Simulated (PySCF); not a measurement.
This PySCF input asks for the NMR shieldings of SMILES C[Se][Cu]<-[AsH3], CH6AsCuSe; the geometry comes from PBE0-D3(BJ)/def2-SVP.

```python
import basis_set_exchange as bse
import numpy as np
from pyscf import gto, dft
from pyscf.prop import nmr

atoms = """
Cu    0.302377   -0.836796    0.129259
As    0.323879   -0.829851    2.431123
H     1.040423    0.269119    3.182244
H     0.926036   -1.993450    3.183978
H    -0.975034   -0.760717    3.201980
Se    0.267470   -0.868291   -2.127949
C    -0.351967    0.973530   -2.437231
H    -1.358046    1.132592   -2.027068
H    -0.391070    1.127670   -3.524406
H     0.340563    1.709443   -2.007522
"""
names = {"Cu": "pcSseg-2", "As": "pcSseg-1", "H": "pcSseg-1", "Se": "pcSseg-1", "C": "pcSseg-1"}
basis = {el: gto.basis.parse(bse.get_basis(n, elements=[el], fmt="nwchem")) for el, n in names.items()}
mol = gto.M(atom=atoms, basis=basis, charge=0, verbose=0)
mf = dft.RKS(mol, xc="B3LYP")
mf.grids.level = 2
mf.grids.alignment = dft.numint.BLKSIZE   # the property module wants whole blocks of grid points
mf.conv_tol = 1e-9
mf.kernel()

calc = nmr.RKS(mf)   # GIAO
C = mf.mo_coeff
Co = C[:, mf.mo_occ > 0]
resp = mf.gen_response(singlet=True, hermi=2)
def vind(x):   # induced exchange potential for any number of trial vectors
    d = np.einsum("pi,xij,qj->xpq", C, 2 * x.reshape(-1, C.shape[1], Co.shape[1]), Co, optimize=True)
    return np.einsum("xpq,pi,qj->xij", resp(d - d.transpose(0, 2, 1)), C, Co, optimize=True).ravel()
mo1, _ = nmr.rhf.solve_mo1(calc, with_cphf=vind)
sigma = calc.kernel(mo1)
for i, s in enumerate(sigma):   # ppm
    w = np.linalg.eigvalsh((s + s.T) / 2)
    print("%2d %-2s iso %8.1f  s11 %8.1f  s22 %8.1f  s33 %8.1f" % (i, mol.atom_pure_symbol(i), w.mean(), *w))
```

Question: What does it print?

Answer: 
```
 0 Cu iso   1232.9  s11    704.0  s22    790.0  s33   2204.7
 1 As iso   1764.3  s11   1758.9  s22   1763.7  s33   1770.2
 2 H  iso     27.8  s11     20.7  s22     21.8  s33     40.9
 3 H  iso     27.9  s11     20.9  s22     21.6  s33     41.1
 4 H  iso     27.8  s11     20.6  s22     21.7  s33     41.0
 5 Se iso   1874.1  s11   1706.0  s22   1712.3  s33   2204.1
 6 C  iso    174.0  s11    167.2  s22    169.0  s33    186.0
 7 H  iso     29.5  s11     22.4  s22     27.8  s33     38.2
 8 H  iso     30.1  s11     23.5  s22     27.0  s33     39.8
 9 H  iso     29.5  s11     22.3  s22     27.9  s33     38.2
```

These numbers come from an equivalent density-fitted implementation of the same equations, which agrees with the script to about 0.01 ppm for H and up to a few tenths of a ppm for heavy atoms, so last digits may differ.

Question: Turn these shieldings into chemical shifts. Shifts are taken against calculated references (same method and geometry level): AsH3 for ⁷⁵As (σref 1863.78); ¹H (σref 31.38), ¹³C (σref 179.24) vs TMS; Me2Se for ⁷⁷Se (σref 1680.17).

Answer: Averaging equivalent atoms: As 1: 100; H 2/3/4: 3.56; H 7/8/9: 1.71; Se 5: -194; C 6: 5.2 ppm. No reference was computed at this level for Cu. 

Relativistic effects, spin–orbit coupling among them, are left out; they matter for As, Se and for the light atoms bonded to it.

Size and cost of the density-fitted run: 202 basis functions, 36 s wall time on 1 thread of an Arm Neoverse V1, shared host; peak memory 1.1 GiB.
